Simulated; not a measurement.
Species: As IV. Configuration: [Ar] 3d10 4s2.

Method: Dirac Kohn-Sham, LDA (Slater exchange, Perdew-Wang correlation), spin-unpolarised, spherical densities, point nucleus; computed with a radial shooting solver on a logarithmic mesh with Libxc functionals.

Energy parts (eV):
| part | energy |
|---|---|
| total | -61384.374 |
| kinetic | 62749.376 |
| electron-nucleus | -147234.079 |
| Hartree | 25268.282 |
| exchange-correlation | -2167.953 |

Orbitals (lengths in bohr, moments of r in powers of bohr; <r^-3> diverges for s and p1/2; r(max) is where P^2 peaks):
| orbital | occ. | eigenvalue (eV) | <r^-3> | <r^2> | r(max) |
|---|---|---|---|---|---|
| 1s1/2 | 2 | -11730.38 | - | 0.002793 | 0.02977 |
| 2s1/2 | 2 | -1518.452 | - | 0.04858 | 0.1704 |
| 2p1/2 | 2 | -1361.805 | - | 0.03752 | 0.1342 |
| 2p3/2 | 4 | -1325.308 | 1063 | 0.03899 | 0.1373 |
| 3s1/2 | 2 | -223.9765 | - | 0.4139 | 0.5223 |
| 3p1/2 | 2 | -171.3023 | - | 0.4377 | 0.5152 |
| 3p3/2 | 4 | -166.2596 | 148.0 | 0.4531 | 0.5238 |
| 3d3/2 | 4 | -75.7033 | 17.46 | 0.5643 | 0.4730 |
| 3d5/2 | 6 | -74.9666 | 16.93 | 0.5719 | 0.4759 |
| 4s1/2 | 2 | -44.8549 | - | 3.412 | 1.530 |
| 4p1/2 | 0 | -33.5754 | - | 4.471 | 1.727 |
| 4p3/2 | 0 | -33.0863 | 14.50 | 4.585 | 1.752 |
| 5s1/2 | 0 | -16.9915 | - | 16.43 | 3.640 |

The highest occupied level is 4s1/2 at -44.855 eV. Summed over all electrons, <r^2> = 16.36 bohr^2, which gives a Langevin (diamagnetic) susceptibility term of -13 x 10^-6 cm^3/mol. The density falls to 0.001 e/bohr^3 at r = 3.14 bohr. For comparison, the ionisation energy in NIST's Atomic Spectra Database is 50.2 eV (measured). In exact Kohn-Sham theory the highest level is minus the ionisation energy, but local and semilocal functionals leave it too shallow, through self-interaction and a potential that decays too fast; potentials with the right tail come closer.

The calculation behind this took 0.14 s of wall time on one thread (processor not recorded).
